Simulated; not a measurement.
Program: an electronic-structure code.

input.yaml

```yaml
crystal:
  periodic: [false, false, false]
  atoms:
    - { symbol: C, position_ang: [-0.9701, -1.2336, 0.7528] }
    - { symbol: C, position_ang: [-0.1678, -0.1762, 0.9268] }
    - { symbol: F, position_ang: [-0.0387, 0.2762, 2.1827] }
    - { symbol: Si, position_ang: [0.8926, 0.6778, -0.389] }
    - { symbol: O, position_ang: [0.4576, 0.1146, -1.9311] }
    - { symbol: F, position_ang: [0.4398, 2.2414, -0.3899] }
    - { symbol: H, position_ang: [-1.183, -1.6169, -0.2334] }
    - { symbol: H, position_ang: [-1.5095, -1.5957, 1.5817] }
    - { symbol: H, position_ang: [2.2783, 0.5326, -0.1143] }
    - { symbol: H, position_ang: [-0.1161, 0.7287, -2.3834] }
basis:
  gaussian: { orbitals: STO-3G }
hamiltonian:
  xc: pbe
neb:
  order_check: false
  images: 7
  f_tol: 0.05
  max_iterations: 8
  final_atoms:
    - { symbol: C, position: [-0.9701, -1.2336, 0.7528] }
    - { symbol: C, position: [-0.1678, -0.1762, 0.9268] }
    - { symbol: F, position: [0.41984, 0.31603, -0.17366] }
    - { symbol: Si, position: [0.13713, 0.76925, 2.53871] }
    - { symbol: O, position: [-0.51386, -0.09884, 3.84528] }
    - { symbol: F, position: [1.74491, 0.72787, 2.7901] }
    - { symbol: H, position: [-1.183, -1.6169, -0.2334] }
    - { symbol: H, position: [-1.5095, -1.5957, 1.5817] }
    - { symbol: H, position: [-0.3478, 2.10164, 2.45936] }
    - { symbol: H, position: [0.15867, -0.58269, 4.31902] }
  initial_path: idpp
```

Run as:

```bash
$ dft run input.yaml --threads 1 --pin off --max-ram 2048MiB --backend cpu --events-out ev --progress --plain --runs-dir out
```

**Question.** What does the program answer?

**Answer.** The input was rejected before any iteration.

```
Error: 10 input errors — fix all and re-run
  1. invalid value for `neb.final_atoms`: atom 0 takes position alone, and under basis.gaussian position_ang alone
  2. invalid value for `neb.final_atoms`: atom 1 takes position alone, and under basis.gaussian position_ang alone
  3. invalid value for `neb.final_atoms`: atom 2 takes position alone, and under basis.gaussian position_ang alone
  4. invalid value for `neb.final_atoms`: atom 3 takes position alone, and under basis.gaussian position_ang alone
  5. invalid value for `neb.final_atoms`: atom 4 takes position alone, and under basis.gaussian position_ang alone
  6. invalid value for `neb.final_atoms`: atom 5 takes position alone, and under basis.gaussian position_ang alone
  7. invalid value for `neb.final_atoms`: atom 6 takes position alone, and under basis.gaussian position_ang alone
  8. invalid value for `neb.final_atoms`: atom 7 takes position alone, and under basis.gaussian position_ang alone
  9. invalid value for `neb.final_atoms`: atom 8 takes position alone, and under basis.gaussian position_ang alone
 10. invalid value for `neb.final_atoms`: atom 9 takes position alone, and under basis.gaussian position_ang alone
```

The PBE/STO-3G path search behind this (10 atoms in its input) lasted 0.02 s of wall time on one thread of Arm Neoverse V2. The host was shared, and the program was a development build.
